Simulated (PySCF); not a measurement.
Input for PySCF:
```python
from pyscf import gto, scf, dft

mol = gto.Mole()
mol.atom = '''
    B     0.00271313    0.14407631    0.00733080
    H    -1.04992817   -0.34152947    0.00097932
    H     1.03636254   -0.37885211   -0.03763330
'''
mol.basis = 'cc-pvdz'
mol.spin = 1
mol.verbose = 3
mol.build()

mf = dft.UKS(mol)
mf.xc = 'camb3lyp'
mf.grids.atom_grid = (99, 590)
mf.grids.prune = None
mf.kernel()
```

### Question
What does this run give for the number of basis functions, Mulliken (on the basis functions themselves) charges in atom order, HOMO energy?

### Answer

| Property | Value |
|---|---|
| number of basis functions | 24 |
| Mulliken (on the basis functions themselves) charges in atom order | B1 0.00, H2 0.00, H3 0.00 |
| HOMO energy | -7.42 eV |

These values belong to the state on which the SCF converged, which isn't shown to be the lowest.
